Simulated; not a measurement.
Results of a calculation; reference values are marked as such.
The bismuth ion Bi4+, configuration [Xe] 4f14 5d10 6s1. Level of theory: non-relativistic Kohn-Sham, PBE, spin-polarised, spherical densities, point nucleus; open shells are filled with parallel spins first (spin-orbit coupling, left out, can overturn this in heavy ions); relativity is left out, which matters for an element this heavy (a radial shooting solver on a logarithmic mesh with Libxc functionals).

Unscreened Slater integrals over Kohn-Sham orbitals (eV). They are taken over the spin-up orbitals.

\begin{tabular}{lr}
integral & value \\ \hline
F0(6s,6s) & 11.350 \\
F0(6s,5d) & 13.523 \\
G2(6s,5d) & 2.0078 \\
F0(6s,5p) & 13.910 \\
G1(6s,5p) & 1.0190 \\
F0(6s,5s) & 14.023 \\
G0(6s,5s) & 0.68203 \\
F0(5d,5d) & 20.548 \\
F2(5d,5d) & 10.850 \\
F4(5d,5d) & 7.2942 \\
F0(5d,5p) & 22.338 \\
F2(5d,5p) & 11.633 \\
G1(5d,5p) & 14.577 \\
G3(5d,5p) & 9.1152 \\
F0(5d,5s) & 22.883 \\
G2(5d,5s) & 10.929 \\
F0(5p,5p) & 24.771 \\
F2(5p,5p) & 13.406 \\
F0(5p,5s) & 25.554 \\
G1(5p,5s) & 17.742 \\
F0(5s,5s) & 26.431 \\
\end{tabular}

The calculation behind this took 0.55 s (wall time) on one thread (processor not recorded).
